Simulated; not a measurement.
The numbers below are computed, except where a source is named.
Species: Ac VII. Configuration: [Hg] 6p3 (the NIST ground configuration).

Level of theory: Dirac Kohn-Sham, PBE, spin-unpolarised, spherical densities, point nucleus; open shells fill j = l - 1/2 first (a radial shooting solver on a logarithmic mesh with Libxc functionals).

Energy parts (hartree):
total: -25778.6306
kinetic: 31096.3838
electron-nucleus: -65916.5722
Hartree: 9490.0902
exchange-correlation: -448.5324

Orbitals (lengths in bohr, moments of r in powers of bohr):
| orbital | occ. | eigenvalue (hartree) | <r^2> |
|---|---|---|---|
| 1s1/2 | 2 | -3930.536 | 0.0002867 |
| 2s1/2 | 2 | -726.7120 | 0.004250 |
| 2p1/2 | 2 | -699.9026 | 0.002950 |
| 2p3/2 | 4 | -580.4124 | 0.004120 |
| 3s1/2 | 2 | -182.9248 | 0.02749 |
| 3p1/2 | 2 | -170.7906 | 0.02479 |
| 3p3/2 | 4 | -143.5039 | 0.03097 |
| 3d3/2 | 4 | -124.1258 | 0.02335 |
| 3d5/2 | 6 | -118.4998 | 0.02500 |
| 4s1/2 | 2 | -47.19020 | 0.1286 |
| 4p1/2 | 2 | -41.78758 | 0.1290 |
| 4p3/2 | 4 | -34.79655 | 0.1575 |
| 4d3/2 | 4 | -26.14360 | 0.1586 |
| 4d5/2 | 6 | -24.84809 | 0.1679 |
| 4f5/2 | 6 | -13.51034 | 0.1664 |
| 4f7/2 | 8 | -13.18391 | 0.1712 |
| 5s1/2 | 2 | -11.91664 | 0.5699 |
| 5p1/2 | 2 | -9.88381 | 0.6263 |
| 5p3/2 | 4 | -8.30991 | 0.7655 |
| 5d3/2 | 4 | -5.34484 | 0.9970 |
| 5d5/2 | 6 | -5.11438 | 1.057 |
| 5f5/2 | 0 | -2.12928 | 2.391 |
| 5f7/2 | 0 | -2.10357 | 2.458 |
| 6s1/2 | 2 | -3.63068 | 2.596 |
| 6p1/2 | 2 | -3.01316 | 3.109 |
| 6p3/2 | 1 | -2.69949 | 3.731 |
| 7s1/2 | 0 | -1.67107 | 9.395 |

The highest occupied level is 6p3/2 at -73.457 eV. Summed over all electrons, <r^2> = 36.58 bohr^2, which gives a Langevin (diamagnetic) susceptibility term of -29 x 10^-6 cm^3/mol. For comparison, the ionisation energy in NIST's Atomic Spectra Database is 79 eV (theoretical). In exact Kohn-Sham theory the highest level is minus the ionisation energy, but local and semilocal functionals leave it too shallow, through self-interaction and a potential that decays too fast; potentials with the right tail come closer.

Beside tabulated values, note that spin-unpolarised runs miss the spin-polarisation part of the exchange energy of open shells.

The run behind this took 0.22 s on one thread (processor not recorded).
